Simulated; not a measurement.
Reactions of ClGeH₃O₂ (`[OH][GeH]([OH])[Cl]`).

Program: an electronic-structure code. Geometries: PBE0-D4/def2-TZVP. ΔE: electronic, gas phase. CBS: MP2 limit from def2 TZ/QZ plus the TZ coupled-cluster correction, frozen cores. This one scheme is used for every species. Functionals use def2-TZVPP. Elements past krypton have def2 core potentials. For Ge, In, Ti outer-core shells are correlated without core-valence functions, which leaves a few kJ/mol of doubt a bond. Scalar relativity is left out up to krypton. Each species was taken in one conformer, which may not be the lowest. Close contacts that the SMILES don't draw, and that count in the energies: Cl···B 2.28 Å in `B[SiH2][SiH2]Cl`.

| reaction | CCSD(T)/CBS(def2) (kcal/mol) |
| --- | --- |
| `[OH][GeH]([OH])[Cl]` + `[OH][Ti]([F])([Cl])[Cl]` → `[OH][GeH]([Cl])[Cl]` + `[OH][Ti]([OH])([F])[Cl]` | -2.2 |
| `[OH][GeH]([OH])[Cl]` + `O[SiH](F)S` → `[OH][GeH]([OH])[F]` + `O[SiH](S)Cl` | 12.6 |
| `[OH][GeH]([OH])[Cl]` + `C[O][In]([SH])[SH]` → `C[O][GeH]([OH])[Cl]` + `[OH][In]([SH])[SH]` | -1.2 |
| `[OH][GeH]([OH])[Cl]` + `CNBCl` → `C[NH][GeH]([OH])[Cl]` + `OBCl` | 6.0 |
| `[OH][GeH]([OH])[Cl]` + `OBBS` → `[OH][Ge]([OH])([SH])[Cl]` + `BBO` | ? |
| `[OH][GeH]([OH])[Cl]` + `B[SiH2][SiH2]O` → `[OH][GeH]([OH])[OH]` + `B[SiH2][SiH2]Cl` | ? |
| `[OH][GeH]([OH])[Cl]` + `C[SiH2]CCCl` → `[OH][Ge]([OH])([Cl])[Cl]` + `CC[SiH2]C` | -29.0 |
| `[OH][GeH]([OH])[Cl]` + `O[SiH](F)CCl` → `[OH][GeH]([Cl])[CH2]Cl` + `O[SiH](O)F` | -15.3 |
| `[OH][GeH]([OH])[Cl]` + CH₄ → `[CH3][GeH]([OH])[Cl]` + H₂O | 10.9 |
| `[OH][GeH]([OH])[Cl]` + `FC[SiH2][SiH2]F` → `[OH][GeH]([OH])[CH2]F` + `F[SiH2][SiH2]Cl` | ? |

**Question.** Fill in the missing values. (Best estimate.)

**Answer.** Computed: `[OH][GeH]([OH])[Cl]` + `OBBS` → `[OH][Ge]([OH])([SH])[Cl]` + `BBO`: +13.6 kcal/mol; `[OH][GeH]([OH])[Cl]` + `B[SiH2][SiH2]O` → `[OH][GeH]([OH])[OH]` + `B[SiH2][SiH2]Cl`: +6.8 kcal/mol; `[OH][GeH]([OH])[Cl]` + `FC[SiH2][SiH2]F` → `[OH][GeH]([OH])[CH2]F` + `F[SiH2][SiH2]Cl`: -0.6 kcal/mol.

Largest T1 diagnostic: 0.024, for `[OH][Ti]([F])([Cl])[Cl]`.

Wall-clock times of runs on species here (3 to 14 atoms): PBE0-D4/def2-TZVPP single point (31 runs), 0.2 to 6.5 s each on 2 to 4 threads; PBE0-D4/def2-TZVP relaxation (31 runs), 0.8 s to 3.5 min each on 2 to 4 threads, plus one NVIDIA H100 GPU for one of the runs; CCSD(T)/def2-TZVPP single point (31 runs), 0.3 s to 11 min each on 2 to 4 threads, plus one NVIDIA H100 GPU for 4 of the runs; PBE0-D4/def2-TZVP vibrational analysis (26 runs), 0.8 s to 3.9 min each on 2 to 4 threads. They ran on various AMD EPYC, Arm Neoverse and Intel Xeon processors (where recorded). Some hosts and some GPUs were shared with other jobs. The program was a development build.
